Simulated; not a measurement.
C4H2F4 (`FC(F)C#CC(F)F`). The species carries charge 0 and has multiplicity 1.

```xyz
10

F    -2.323   -0.586    1.517
C    -1.955   -0.609    0.216
F    -2.113   -1.873   -0.238
C    -0.562   -0.192    0.077
C     0.562    0.193   -0.074
C     1.955    0.610   -0.215
F     2.331    0.555   -1.513
F     2.107    1.885    0.208
H    -2.632    0.045   -0.344
H     2.630   -0.027    0.366
```

**Question.** What are the harmonic wavenumbers in cm⁻¹ at PBE0-D4/def2-TZVP (finite differences of forces, unscaled)? (Best estimate.)

**Answer.** The program gave: 5i, 77, 111, 196, 231, 407, 501, 517, 593, 605, 691, 892, 1078, 1115, 1123, 1145, 1191, 1364, 1365, 1393, 1400, 2404, 3085, 3085.

Wall-clock time of a run on this molecule: PBE0-D4/def2-TZVP vibrational analysis, 1.9 min. It ran on 4 threads of Intel Xeon 6975P-C. Shared host; development build.
